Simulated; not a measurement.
Rg, 111 electrons, occupied as [Rn] 5f14 6d10 7s0.75 7d0.25 (fractional occupations, a model configuration).

Calculated with a radial shooting solver on a logarithmic mesh with Libxc functionals: Dirac Kohn-Sham, PBE, spin-unpolarised, spherical densities, finite nucleus; open shells fill j = l - 1/2 first; Fermi nuclear charge, rms radius 6.05 fm (estimated from 0.836 A^(1/3) + 0.57 fm).

Energy parts (eV):
part                       energy
total                 -1257092.81
kinetic                1775734.14
electron-nucleus      -3464170.56
Hartree                 450127.97
exchange-correlation    -18784.36

Orbitals (lengths in bohr, moments of r in powers of bohr):
orbital  occ.  eigenvalue (eV)      <r^2>       <r>       <r^4>  small-component weight
1s1/2       2        -186713.8  0.0001456  0.009997   6.627e-08                2.01e-01
2s1/2       2        -37756.54   0.002070   0.04099   7.993e-06                4.95e-02
2p1/2       2        -36795.94   0.001336   0.03187   4.174e-06                5.02e-02
2p3/2       4        -26497.03   0.002484   0.04508  0.00001222                3.81e-02
3s1/2       2        -10081.30    0.01367    0.1085   0.0002878                1.74e-02
3p1/2       2        -9605.674    0.01193    0.1003   0.0002320                1.75e-02
3p3/2       4        -7122.013    0.01790    0.1239   0.0005028                1.39e-02
3d3/2       4        -6369.168    0.01311    0.1056   0.0003030                1.38e-02
3d5/2       6        -5939.701    0.01463    0.1120   0.0003688                1.30e-02
4s1/2       2        -2857.231    0.06154    0.2330    0.005420                6.76e-03
4p1/2       2        -2623.949    0.05968    0.2284    0.005220                6.69e-03
4p3/2       4        -1919.445    0.08383    0.2715     0.01015                5.30e-03
4d3/2       4        -1554.558    0.07971    0.2630    0.009653                5.07e-03
4d5/2       6        -1439.608    0.08661    0.2745     0.01134                4.79e-03
4f5/2       6        -960.4519    0.07446    0.2539    0.009365                4.43e-03
4f7/2       8        -926.7802    0.07750    0.2593     0.01009                4.31e-03
5s1/2       2        -728.6951     0.2392    0.4622     0.07947                2.54e-03
5p1/2       2        -624.8670     0.2484    0.4700     0.08696                2.43e-03
5p3/2       4        -425.1201     0.3460    0.5552      0.1686                1.87e-03
5d3/2       4        -273.4024     0.3929    0.5888      0.2264                1.63e-03
5d5/2       6        -244.9593     0.4280    0.6146      0.2690                1.52e-03
6s1/2       2        -126.4876      1.016    0.9545       1.452                7.35e-04
6p1/2       2         -89.8323      1.172     1.023       1.983                6.40e-04
5f5/2       6         -67.2660     0.6101    0.7233      0.6321                1.08e-03
5f7/2       8         -61.4433     0.6411    0.7411      0.7023                1.04e-03
6p3/2       4         -49.9304      1.801     1.266       4.795                4.21e-04
7s1/2    0.75          -9.9796      7.343     2.543       85.66                9.80e-05
6d3/2       4          -9.9084      3.590     1.750       23.62                2.20e-04
6d5/2       6          -7.1566      4.376     1.921       36.93                1.83e-04
7d3/2    0.25          -0.2751      590.9     23.31      470900                3.09e-07

The highest occupied level is 7d3/2 at -0.275 eV. The density falls to 0.001 e/bohr^3 at r = 4.28 bohr.

Empty levels of this run are not shown, since the potential may be unsettled where no density lies.

Run time: the run behind this needed 0.97 s on one thread (processor not recorded).
